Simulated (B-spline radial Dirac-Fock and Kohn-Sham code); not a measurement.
**X-ray scattering factor of Rf²⁸⁺**

System: the Rf²⁸⁺ ion, [Xe] 4f14 5d8 (predicted ground configuration).

Input of the calculation (task.json; shells as n, l, electrons):

```json
{"items": [{
  "Z": 104,
  "q": 28,
  "cfg": [[1, 0, 2], [2, 0, 2], [2, 1, 6], [3, 0, 2], [3, 1, 6], [3, 2, 10], [4, 0, 2], [4, 1, 6], [4, 2, 10], [4, 3, 14], [5, 0, 2], [5, 1, 6], [5, 2, 8]],
  "A": 267,
  "rrms": 5.9532,
  "do": ["scatter"],
  "s": [0.0, 0.05, 0.1, 0.15, 0.2, 0.25, 0.3, 0.35, 0.4, 0.45, 0.5, 0.6, 0.7, 0.8, 0.9, 1.0, 1.1, 1.2, 1.4, 1.6, 1.8, 2.0, 2.5, 3.0, 3.5, 4.0, 5.0, 6.0],
  "pz": [0, 0.1, 0.2, 0.3, 0.4, 0.5, 0.6, 0.8, 1.0, 1.2, 1.4, 1.6, 1.8, 2.0, 2.5, 3.0, 4.0, 5.0, 7.0, 10.0, 15.0, 20.0, 30.0, 40.0, 60.0, 100.0],
  "hv_scatter": [1000, 2000, 5000, 10000, 50000, 100000, 200000, 1000000]
}]}
```

Command: `python xray_run.py task.json out`

These are calculated numbers from a B-spline atomic structure program; the model is Dirac-Fock orbitals of the configuration average with a finite nucleus. f₀ is the Fourier transform of the spherical electron density, S the Waller-Hartree incoherent function, and s = sin θ/λ.

| s (Å⁻¹) | f₀ | S |
| --- | --- | --- |
| 0 | 76.000 | 0.000 |
| 0.05 | 75.826 | 0.142 |
| 0.1 | 75.309 | 0.559 |
| 0.15 | 74.462 | 1.230 |
| 0.2 | 73.307 | 2.124 |
| 0.25 | 71.874 | 3.201 |
| 0.3 | 70.196 | 4.417 |
| 0.35 | 68.313 | 5.730 |
| 0.4 | 66.267 | 7.103 |
| 0.45 | 64.099 | 8.505 |
| 0.5 | 61.851 | 9.913 |
| 0.6 | 57.267 | 12.689 |
| 0.7 | 52.780 | 15.377 |
| 0.8 | 48.577 | 17.973 |
| 0.9 | 44.763 | 20.483 |
| 1 | 41.373 | 22.898 |
| 1.1 | 38.389 | 25.197 |
| 1.2 | 35.759 | 27.356 |
| 1.4 | 31.323 | 31.209 |
| 1.6 | 27.640 | 34.485 |
| 1.8 | 24.475 | 37.333 |
| 2 | 21.756 | 39.900 |
| 2.5 | 16.850 | 45.579 |
| 3 | 14.102 | 50.456 |
| 3.5 | 12.379 | 54.497 |
| 4 | 10.920 | 57.669 |
| 5 | 8.247 | 62.074 |
| 6 | 6.355 | 65.053 |

f₀ starts at the number of electrons, 76, and has fallen to half at s ≈ 1.11 Å⁻¹. The sum of ⟨r²⟩ over the electrons is 9.460 bohr².
